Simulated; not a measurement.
The mean radii <r> (bohr) of the occupied orbitals of an atom or ion are listed with their occupations. Method: scalar-relativistic Kohn-Sham, PBE, spin-unpolarised, spherical densities, finite nucleus; Fermi nuclear charge, rms radius of each element as measured or else 0.836 A^(1/3) + 0.57 fm; computed with a radial shooting solver on a logarithmic mesh with Libxc functionals.

orbital  occ.      <r>
1s          2  0.01200
2s          2  0.05032
2p          6  0.04811
3s          2   0.1301
3p          6   0.1364
3d         10   0.1247
4s          2   0.2794
4p          6   0.3047
4d         10   0.3149
4f         14   0.3046
5s          2   0.5665
5p          6   0.6423
5d         10   0.7398
6s          2    1.224
6p          6    1.511
5f         10    1.026
7p          1    3.562

Name the element and its charge.

Answer. Z = 100, fermium, charge +3: Fm3+ in [Rn] 5f10 7p1. The 1s radius gives Z: for a bare nucleus <r> = (2 gamma + 1)/(2Z) with gamma = sqrt(1 - (Z/c)^2), 0.01184 bohr for Z = 100, and screening makes it slightly larger (0.01200 here). The occupations add up to 97, and the charge is Z minus that.

Run time: the run behind this took 0.18 s (wall time) on one thread (processor not recorded).
